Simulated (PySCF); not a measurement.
The bridging unit E of a thiophene-heterole dimer is swapped. Gas-phase values, no solvent. One relaxed conformer stands for each flexible species; it need not be the lowest. Strings in code marks are SMILES.

The adiabatic ionisation energy (no zero-point term) from two functionals at the same geometries (PBE0-D3(BJ)/def2-SVP), both in PySCF: PBE-D3(BJ)/def2-TZVP and ωB97X-D3(BJ)/def2-TZVP. 

| species | PBE-D3(BJ)/def2-TZVP (eV) | ωB97X-D3(BJ)/def2-TZVP (eV) |
|---|---|---|
| E = C (`C1=CCC(c2cccs2)=C1` (C–C–C–S torsion 0°)) | 6.97 | 7.24 |
| E = [BH] (`B1C=CC=C1c1cccs1` (C–C–C–S torsion 0°)) | 7.10 | 7.34 |
| E = [GaH] (`C1=[CH][GaH][C](c2cccs2)=C1` (Ga–C–C–S torsion 180°)) | 7.02 | 7.25 |
| E = [Si](F)(F) (`F[Si]1(C=CC=C1c1cccs1)F` (Si–C–C–S torsion 180°)) | 7.46 | 7.72 |

Over these rows, drawn at random from the members with no instability flagged (it was tested for open shells, ions and some series alone), PBE minus ωB97X-D3(BJ): mean -0.25 eV, from -0.26 eV to -0.23 eV.
